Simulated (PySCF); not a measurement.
PBE against PBE0 for molecules with a metal or metalloid centre: HOMO–LUMO gap of the Kohn–Sham levels.

Values in eV, from PySCF. Where two bases are given, the first is that of PBE. PBE0 is a level with its own limits.

```
system                                               basis   PBE  PBE0  PBE − PBE0
-----------------------------------------------  ---------  ----  ----  ----------
Al(OH)3(NH3) singlet                             def2-TZVP  5.30  7.85       -2.55
Ge(Br)(OH)3 singlet                              def2-TZVP  5.47  7.88       -2.41
In2(mu-NH2)2(Cl)4 singlet                        def2-TZVP  4.33  6.60       -2.27
Mo(CO)6 singlet                                  def2-TZVP  3.64  5.39       -1.75
Al(OH)3(SH2) singlet                             def2-TZVP  5.29  7.97       -2.69
Al(Me)2(NMe2) singlet                             def2-SVP  4.17  6.18       -2.01
cyclopentasilane singlet                         def2-TZVP  4.46  6.23       -1.77
Ge(NH2)3(NMe2) singlet                            def2-SVP  4.59  6.90       -2.31
Ge(OH)2(OSiH3)2 singlet                          def2-TZVP  5.76  8.16       -2.40
B(Me)(OMe)(NH2) singlet                          def2-TZVP  6.20  8.44       -2.24
Se(Cl)(SeH) singlet                              def2-TZVP  2.55  4.62       -2.07
CB(C)[S][Al]([OH])[OH] singlet                   def2-TZVP  5.02  7.13       -2.11
Sn(F)2(OH)(NH2) singlet                          def2-TZVP  4.08  6.61       -2.53
B(All)(H)(OH) singlet                            def2-TZVP  4.92  7.08       -2.16
Sn(Cl)2(I)2 singlet                              def2-TZVP  2.70  4.59       -1.89
CB(C)C[CH2][GeH3] singlet                         def2-SVP  4.98  7.24       -2.26
In(Br)(OH)(NH2) singlet                          def2-TZVP  3.65  5.90       -2.26
Ga(H)(Br)(Me) singlet                            def2-TZVP  4.35  6.37       -2.02
[CH3][Al]([CH3])[Ge]([CH3])([CH3])[CH3] singlet   def2-SVP  3.34  5.14       -1.80
Se(F)(GeH3) singlet                              def2-TZVP  2.53  4.79       -2.26
C[SiH2][N](C)[Al]([CH3])[CH3] singlet             def2-SVP  4.52  6.56       -2.04
Si(OH)2(OMe)(iPr) singlet                         def2-SVP  6.43  8.80       -2.37
F[Si](F)(F)/C=C/[Si](Cl)(Cl)Cl singlet           def2-TZVP  4.85  7.01       -2.16
Si(H)2(Me)(OMe) singlet                          def2-TZVP  6.28  8.64       -2.37
```

**Question.** What do these rows say about the size and sign of the difference from PBE0?

**Answer.** The mean difference from PBE0 is -2.19 eV (median -2.25) and the mean absolute one 2.19 eV (median 2.25); PBE lies above in 0 and below in 24 of 24 cases. It is closest for Mo(CO)6 singlet (-1.75), cyclopentasilane singlet (-1.77), [CH3][Al]([CH3])[Ge]([CH3])([CH3])[CH3] singlet (-1.80) and furthest off for Al(OH)3(SH2) singlet (-2.69), Al(OH)3(NH3) singlet (-2.55), Sn(F)2(OH)(NH2) singlet (-2.53).
